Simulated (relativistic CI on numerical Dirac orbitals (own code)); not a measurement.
Radial parameters of Sg⁸⁺

Computed by Dirac-Coulomb-Breit CI, orbitals from a KLI potential per configuration, a model potential for QED, unscaled Slater integrals (own radial code, finite nucleus).

Slater integrals F^k, G^k are unscaled and averaged over j, outside the closed core [Xe] 4f14; ζ comes from projecting the Hamiltonian with its Breit term on Σ l·s of the shell.

- 5d10 5f12 6s2 6p6: F^2(5f,5f) = 123230, F^4(5f,5f) = 82006, F^6(5f,5f) = 60846, ζ(5f) = 8643.9 cm⁻¹; <r>(5f) = 0.8205, <r^2>(5f) = 0.7829 (bohr units).
- 5d10 5f14 6s2 6p4: F^2(6p,6p) = 85002, ζ(6p) = 159630 cm⁻¹; <r>(6p) = 1.262, <r^2>(6p) = 1.781 (bohr units).
- 5d10 5f13 6s2 6p5: ζ(5f) = 8317.5, F^2(5f,6p) = 77702, G^2(5f,6p) = 42555, G^4(5f,6p) = 33210, ζ(6p) = 162800 cm⁻¹; <r>(5f) = 0.8287, <r^2>(5f) = 0.7998, <r>(6p) = 1.254, <r^2>(6p) = 1.757 (bohr units).

Averages of the first 10 configurations, taken without configuration mixing, which lowers the lowest level and can move excited configurations by several eV; other configurations of the list can lie among them:

```csv
Configuration,Parity,States,Average energy above the lowest level (eV)
5d10 5f12 6s2 6p6,even,91,5.8
5d10 5f14 6s2 6p4,even,15,21.7
5d10 5f13 6s2 6p5,even,84,12.8
5d10 5f12 6s2 6p5 6d,odd,5460,58.5
5d10 5f13 6s2 6p4 6d,odd,2100,64.8
5d10 5f14 6s 6p5,odd,12,75.7
5d10 5f11 6s2 6p6 6d,odd,3640,54.1
5d10 5f13 6s2 6p4 7s,odd,420,75.2
5d10 5f14 6p6,even,1,133.6
5d10 5f12 6s2 6p5 6f,even,7644,98.5
```

Cost: the calculation behind this took 4.8 s (wall time) on one thread (processor not recorded).
